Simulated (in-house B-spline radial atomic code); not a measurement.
Successive ionisation energies of darmstadtium; each step leads to the configuration of the next row (after the last: [He] 2s2 2p1/2(2)). Dirac energy differences include first-order Breit, QED and recoil terms. NIST's values go from ground level to ground level; the uncertainty of those that are theory runs from under 0.1 % in few-electron ions to several per cent in heavy many-electron ones. Computed with a radial B-spline atomic code at the basis-set limit: Dirac-Hartree-Fock, jj configuration that fills j = l - 1/2 first, finite nuclei.

A number in brackets counts the electrons of a j subshell.

```
   ion               configuration  ionisation energy (eV)  tabulated value (eV)    tabulated kind  computed minus tabulated (eV)  highest orbital  largest mean radius (bohr)
 Ds84+      [Ar] 3d3/2(4) 3d5/2(4)                 12152.2                 12140  tabulated theory                             12            3d5/2                     0.12036
 Ds85+      [Ar] 3d3/2(4) 3d5/2(3)                 12368.4                 12380  tabulated theory                            -12            3d5/2                     0.11992
 Ds86+      [Ar] 3d3/2(4) 3d5/2(2)                 12586.3                 12600  tabulated theory                            -14            3d5/2                     0.11948
 Ds87+      [Ar] 3d3/2(4) 3d5/2(1)                 12805.7                 12810  tabulated theory                             -4            3d5/2                     0.11905
 Ds88+               [Ar] 3d3/2(4)                 13501.8                 13500  tabulated theory                              2            3d3/2                     0.11862
 Ds89+               [Ar] 3d3/2(3)                 13735.3                 13700  tabulated theory                             35            3d3/2                     0.11813
 Ds90+               [Ar] 3d3/2(2)                       ?                     ?  tabulated theory                              ?                ?                           ?
 Ds91+               [Ar] 3d3/2(1)                       ?                     ?  tabulated theory                              ?                ?                           ?
 Ds92+                [Ne] 3s2 3p6                 14850.2                 14800  tabulated theory                             50            3p3/2                     0.11669
 Ds93+  [Ne] 3s2 3p1/2(2) 3p3/2(3)                 15052.3                 15000  tabulated theory                             52            3p3/2                     0.11627
 Ds94+  [Ne] 3s2 3p1/2(2) 3p3/2(2)                 15255.5                 15300  tabulated theory                            -45            3p3/2                     0.11589
 Ds95+  [Ne] 3s2 3p1/2(2) 3p3/2(1)                 15459.7                 15500  tabulated theory                            -40            3p3/2                      0.1155
 Ds96+           [Ne] 3s2 3p1/2(2)                 18375.1                 18400  tabulated theory                            -25            3p1/2                     0.10425
 Ds97+           [Ne] 3s2 3p1/2(1)                 18633.3                 18600  tabulated theory                             33            3p1/2                     0.10396
 Ds98+                    [Ne] 3s2                       ?                     ?  tabulated theory                              ?                ?                           ?
 Ds99+                    [Ne] 3s1                 19375.9                 19400  tabulated theory                            -24            3s1/2                     0.10335
Ds100+                [He] 2s2 2p6                 37412.0                 37400  tabulated theory                             12            2p3/2                    0.044661
Ds101+  [He] 2s2 2p1/2(2) 2p3/2(3)                 37956.9                 37900  tabulated theory                             57            2p3/2                    0.044471
Ds102+  [He] 2s2 2p1/2(2) 2p3/2(2)                 38505.5                 38500  tabulated theory                              5            2p3/2                    0.044281
Ds103+  [He] 2s2 2p1/2(2) 2p3/2(1)                 39057.8                 39100  tabulated theory                            -42            2p3/2                    0.044094
```

Q: Fill in the row of Ds90+.

A: ionisation energy (eV): 13970.6; tabulated value (eV): 14000; computed minus tabulated (eV): -29; highest orbital: 3d3/2; largest mean radius (bohr): 0.11765.

Q: Fill in the row of Ds91+.

A: ionisation energy (eV): 14207.6; tabulated value (eV): 14200; computed minus tabulated (eV): 8; highest orbital: 3d3/2; largest mean radius (bohr): 0.11717.

Q: Fill in the row of Ds98+.

A: ionisation energy (eV): 19138.7; tabulated value (eV): 19100; computed minus tabulated (eV): 39; highest orbital: 3s1/2; largest mean radius (bohr): 0.10366.

Q: Where is the largest jump?

A: From Ds99+ to Ds100+, by a factor of 1.93 (19376 to 37412 eV); the highest orbital goes from 3s1/2 to 2p3/2.

Cost: 21 timed runs behind this took 0.11 to 0.68 s of wall time each (median 0.23 s), on one thread (processor not recorded).
